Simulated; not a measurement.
Reactions of `C[NH][SnH]([F])[Cl]`.

Program: an electronic-structure code. Geometries: PBE0-D4/def2-TZVP. ΔE: electronic, gas phase. CBS: MP2 limit from def2 TZ/QZ plus the TZ coupled-cluster correction, frozen cores. This one scheme is used for every species. DFT in def2-TZVPP. No spin–orbit coupling; open shells (•) take unrestricted orbitals. def2 core potentials past Kr. For Sn outer-core shells are correlated without core-valence functions, which leaves a few kJ/mol of doubt a bond. Each species was taken in one conformer, which may not be the lowest.

```tsv
reaction	CCSD(T)/CBS(def2) (kJ/mol)
`C[NH][SnH]([F])[Cl]` + CH₃OH → `C[NH][SnH]([Cl])[O]C` + H–F	31
`C[NH][SnH]([F])[Cl]` + `OC(F)(F)F` → `[F][SnH]([Cl])[O]C(F)(F)F` + CH₃NH₂	-20
`C[NH][SnH]([F])[Cl]` + HCl → `[F][SnH]([Cl])[Cl]` + CH₃NH₂	?
`C[NH][SnH]([F])[Cl]` → `C[NH]`• + `[F][SnH][Cl]`•	318
`C[NH][SnH]([F])[Cl]` + `N[SiH3]` → `CN[SiH3]` + `[NH2][SnH]([F])[Cl]`	-1
`C[NH][SnH]([F])[Cl]` + CH₃OH → `C[O][SnH]([F])[Cl]` + CH₃NH₂	-20
`C[NH][SnH]([F])[Cl]` + `CC(N)S` → `CSC(C)N` + `[NH2][SnH]([F])[Cl]`	?
```

Task: Fill in the missing values. (Best estimate.)

Result: Computed: `C[NH][SnH]([F])[Cl]` + HCl → `[F][SnH]([Cl])[Cl]` + CH₃NH₂: -74.5 kJ/mol; `C[NH][SnH]([F])[Cl]` + `CC(N)S` → `CSC(C)N` + `[NH2][SnH]([F])[Cl]`: -49.6 kJ/mol.

Largest T1 diagnostic: 0.017, for `[F][SnH][Cl]`•.

Wall times of runs on species here (2 to 14 atoms): PBE0-D4/def2-TZVPP single point (17 runs), 0.15 to 10 s each on 2 to 4 threads, plus one NVIDIA H100 GPU for 2 of the runs; PBE0-D4/def2-TZVP vibrational analysis (14 runs), 1.2 s to 3.2 min each on 2 to 4 threads. They ran on various AMD EPYC and Arm Neoverse processors (where recorded). Some hosts and some GPUs were shared, and the program was a development build.
